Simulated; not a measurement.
Born–Oppenheimer molecular dynamics of C2H7AlS (11 atoms, charge 0, multiplicity 1). It starts from a relaxed structure.

All numbers below come from an electronic-structure code, UKS BHLYP-D4/STO-3G.

```
ensemble             : NVT, Nosé–Hoover chain
time step            : 0.5 fs
steps asked          : 288
set temperature      : 400 K
thermostat           : time constant 50 fs, chain length 3
temperature schedule : 72 steps to 400 K, then 216 steps to 1200 K
seed                 : 436446
```

Frames 2.5 fs apart, positions in Å, forces in eV/Å.

Velocities at 40.0 fs (Å/ps):

```
C -1.69 4.55 5.29
S -0.72 0.37 -2.24
C 7.63 -3.12 1.89
Al -1.07 -0.32 -1.23
H -1.04 18.03 -1.84
H -6.20 5.48 -13.90
H -13.24 -1.57 6.07
H 13.78 -35.10 -8.14
H -3.69 12.79 38.91
H 3.80 -16.17 -5.40
H -12.69 -3.69 2.94
```

```xyz
11
Properties=species:S:1:pos:R:3:forces:R:3 time_fs=40.0 energy_less_start_eV=0.214 T=278
C -0.562 1.441 0.162 -0.18 -1.51 0.61
S 1.055 0.611 -0.060 -0.40 0.97 0.13
C 0.412 -0.848 -0.987 -2.35 0.04 -0.16
Al 0.346 -1.410 0.818 0.17 -0.51 0.31
H -0.408 2.410 0.597 0.02 0.71 0.35
H -1.192 0.805 0.829 0.49 0.90 -0.46
H -1.097 1.532 -0.775 0.07 0.21 -0.46
H 1.175 -1.164 -1.663 0.53 -0.36 -0.69
H -0.535 -0.562 -1.538 1.62 -0.38 0.62
H 1.450 -2.259 1.366 -0.22 0.23 -0.13
H -0.877 -1.032 1.596 0.24 -0.30 -0.13
11
Properties=species:S:1:pos:R:3:forces:R:3 time_fs=42.5 energy_less_start_eV=0.271 T=241
C -0.566 1.450 0.176 0.50 0.63 -1.00
S 1.053 0.613 -0.065 -0.12 1.08 0.41
C 0.427 -0.857 -0.983 0.36 -1.06 -0.30
Al 0.343 -1.411 0.816 0.22 -0.75 0.71
H -0.412 2.462 0.598 -0.15 -0.77 -0.13
H -1.199 0.839 0.792 -0.31 -0.09 0.92
H -1.124 1.535 -0.769 0.57 0.25 0.03
H 1.206 -1.252 -1.689 -1.21 0.79 0.67
H -0.504 -0.542 -1.432 0.07 -0.22 -0.86
H 1.450 -2.290 1.347 -0.42 0.44 -0.15
H -0.898 -1.051 1.597 0.49 -0.30 -0.29
11
Properties=species:S:1:pos:R:3:forces:R:3 time_fs=45.0 energy_less_start_eV=0.336 T=193
C -0.569 1.462 0.185 0.43 0.55 -1.35
S 1.051 0.617 -0.070 0.10 1.00 0.64
C 0.444 -0.871 -0.980 0.70 -1.00 0.79
Al 0.341 -1.414 0.815 0.29 -0.69 0.39
H -0.423 2.478 0.595 0.03 -0.72 -0.06
H -1.220 0.872 0.802 -0.24 -0.23 0.92
H -1.119 1.552 -0.764 0.53 0.18 0.07
H 1.177 -1.299 -1.685 -0.63 0.83 0.26
H -0.468 -0.534 -1.374 -1.29 0.00 -1.68
H 1.427 -2.296 1.321 -0.04 0.19 0.09
H -0.893 -1.087 1.583 0.12 -0.12 -0.07
11
Properties=species:S:1:pos:R:3:forces:R:3 time_fs=47.5 energy_less_start_eV=0.355 T=186
C -0.569 1.475 0.189 -0.37 -1.68 -0.11
S 1.048 0.623 -0.074 0.16 0.78 0.71
C 0.462 -0.889 -0.973 -3.50 1.11 1.15
Al 0.340 -1.419 0.814 0.35 -0.51 -0.08
H -0.431 2.459 0.590 0.43 0.73 0.45
H -1.250 0.897 0.861 0.82 0.55 -0.52
H -1.086 1.580 -0.758 -0.09 0.05 -0.41
H 1.119 -1.304 -1.673 1.42 -0.14 -1.35
H -0.489 -0.532 -1.404 0.72 -0.78 -0.48
H 1.403 -2.293 1.299 0.52 -0.21 0.38
H -0.881 -1.132 1.564 -0.46 0.10 0.28
11
Properties=species:S:1:pos:R:3:forces:R:3 time_fs=50.0 energy_less_start_eV=0.285 T=254
C -0.571 1.482 0.191 0.22 -0.57 0.04
S 1.046 0.630 -0.076 -0.01 0.44 0.65
C 0.465 -0.903 -0.961 -2.74 0.71 -1.30
Al 0.339 -1.425 0.814 0.37 -0.65 0.19
H -0.416 2.471 0.608 0.44 0.26 0.08
H -1.240 0.949 0.896 0.44 0.07 -0.67
H -1.055 1.613 -0.772 -0.34 -0.09 -0.12
H 1.126 -1.307 -1.723 0.56 0.46 0.21
H -0.478 -0.572 -1.467 1.00 -0.64 0.30
H 1.407 -2.299 1.298 0.48 -0.14 0.37
H -0.894 -1.172 1.560 -0.42 0.15 0.25
11
Properties=species:S:1:pos:R:3:forces:R:3 time_fs=52.5 energy_less_start_eV=0.330 T=229
C -0.571 1.487 0.193 1.60 1.86 -1.05
S 1.044 0.639 -0.077 -0.39 -0.08 0.46
C 0.455 -0.914 -0.956 0.60 -0.24 -2.40
Al 0.339 -1.433 0.814 0.33 -0.98 0.91
H -0.375 2.497 0.630 0.11 -0.88 -0.57
H -1.207 1.003 0.899 -0.82 -0.97 0.36
H -1.042 1.641 -0.792 -0.21 -0.20 0.63
H 1.168 -1.284 -1.763 -0.48 0.79 1.85
H -0.418 -0.647 -1.520 -0.86 0.29 -0.15
H 1.436 -2.312 1.318 -0.09 0.33 0.10
H -0.929 -1.205 1.569 0.21 0.08 -0.13
11
Properties=species:S:1:pos:R:3:forces:R:3 time_fs=55.0 energy_less_start_eV=0.234 T=321
C -0.564 1.500 0.191 1.10 0.67 -0.25
S 1.041 0.648 -0.078 -0.80 -0.66 0.17
C 0.447 -0.925 -0.961 0.40 0.55 -1.04
Al 0.340 -1.443 0.816 0.28 -0.98 1.06
H -0.327 2.480 0.624 -0.03 -0.11 -0.25
H -1.212 1.009 0.913 -0.23 -0.43 -0.25
H -1.043 1.658 -0.779 -0.31 -0.10 0.30
H 1.192 -1.220 -1.705 0.50 -0.08 0.73
H -0.399 -0.710 -1.580 -1.09 0.56 -0.04
H 1.463 -2.307 1.345 -0.41 0.55 -0.10
H -0.953 -1.234 1.571 0.58 0.04 -0.34
11
Properties=species:S:1:pos:R:3:forces:R:3 time_fs=57.5 energy_less_start_eV=0.236 T=335
C -0.552 1.515 0.188 -0.05 -1.43 0.72
S 1.037 0.655 -0.078 -1.07 -1.10 -0.08
C 0.439 -0.934 -0.971 -1.76 1.56 -0.03
Al 0.342 -1.455 0.821 0.24 -0.51 0.42
H -0.277 2.459 0.603 -0.05 1.12 0.41
H -1.230 0.991 0.913 0.76 0.50 -0.93
H -1.063 1.669 -0.751 -0.33 0.08 -0.39
H 1.248 -1.159 -1.606 1.42 -0.81 -0.85
H -0.435 -0.744 -1.639 0.69 0.21 0.89
H 1.468 -2.271 1.368 -0.12 0.29 -0.02
H -0.946 -1.260 1.555 0.27 0.09 -0.13
11
Properties=species:S:1:pos:R:3:forces:R:3 time_fs=60.0 energy_less_start_eV=0.249 T=336
C -0.538 1.526 0.187 0.16 0.22 -0.15
S 1.030 0.661 -0.078 -1.09 -1.37 -0.29
C 0.425 -0.936 -0.983 1.29 0.95 -0.04
Al 0.344 -1.469 0.826 0.23 0.14 -0.58
H -0.233 2.492 0.602 -0.60 -0.01 0.08
H -1.211 0.996 0.866 0.17 0.15 0.20
H -1.099 1.686 -0.739 0.29 0.10 -0.06
H 1.369 -1.138 -1.541 -1.27 -0.44 0.03
H -0.439 -0.764 -1.654 0.77 0.24 0.35
H 1.467 -2.217 1.391 0.45 -0.16 0.19
H -0.925 -1.281 1.532 -0.41 0.17 0.27
11
Properties=species:S:1:pos:R:3:forces:R:3 time_fs=62.5 energy_less_start_eV=0.423 T=199
C -0.524 1.538 0.186 0.30 1.75 -1.03
S 1.022 0.664 -0.079 -0.76 -1.51 -0.46
C 0.417 -0.934 -0.994 3.77 0.40 1.74
Al 0.346 -1.483 0.830 0.14 0.51 -1.02
H -0.222 2.526 0.605 -0.78 -0.85 -0.17
H -1.182 1.008 0.830 -0.64 -0.41 1.25
H -1.120 1.708 -0.731 0.74 0.05 0.18
H 1.427 -1.146 -1.479 -2.26 -0.27 -0.07
H -0.405 -0.768 -1.652 -0.48 0.45 -0.92
H 1.490 -2.171 1.425 0.47 -0.23 0.15
H -0.925 -1.293 1.522 -0.50 0.14 0.35
11
Properties=species:S:1:pos:R:3:forces:R:3 time_fs=65.0 energy_less_start_eV=0.298 T=314
C -0.509 1.557 0.180 -1.32 -0.36 0.31
S 1.011 0.664 -0.081 -0.05 -1.47 -0.50
C 0.425 -0.928 -0.997 0.30 0.97 2.58
Al 0.349 -1.496 0.833 -0.06 0.56 -0.53
H -0.254 2.521 0.603 -0.10 0.27 0.31
H -1.181 1.004 0.856 0.30 0.47 0.01
H -1.101 1.734 -0.717 0.30 0.03 -0.41
H 1.368 -1.173 -1.426 0.48 -0.66 -1.37
H -0.387 -0.749 -1.694 0.16 0.15 -0.20
H 1.539 -2.135 1.467 -0.16 0.04 -0.22
H -0.951 -1.298 1.531 0.15 -0.02 0.02
11
Properties=species:S:1:pos:R:3:forces:R:3 time_fs=67.5 energy_less_start_eV=0.314 T=312
C -0.500 1.576 0.175 -1.90 -1.23 1.06
S 1.001 0.662 -0.084 0.82 -1.21 -0.37
C 0.435 -0.918 -0.988 -1.51 0.96 1.28
Al 0.352 -1.508 0.834 -0.24 0.62 -0.01
H -0.292 2.529 0.616 0.47 0.78 0.39
H -1.166 1.024 0.887 0.45 0.68 -0.77
H -1.065 1.762 -0.725 -0.18 -0.04 -0.62
H 1.328 -1.238 -1.448 1.27 -0.42 -1.23
H -0.361 -0.720 -1.747 0.78 -0.16 0.96
H 1.580 -2.097 1.497 -0.60 0.16 -0.48
H -0.969 -1.303 1.543 0.63 -0.13 -0.22
```

Of the whole run (144 fs, mean temperature of the second half 371 K): The conserved energy stayed within 0.51 meV per atom of its start (net change 0.28 meV per atom), so the integration is sound. The schedule's set-point averaged 933 K over the second half and the system 371 K, so it lags behind the ramp. A run of 0.14 ps of so small a system gives no equilibrium averages. Limits of this set-up: minimal basis.

Time of the run: 14 min on 1 thread of Arm Neoverse V1, with other jobs on the host, peak memory 0.13 GiB.
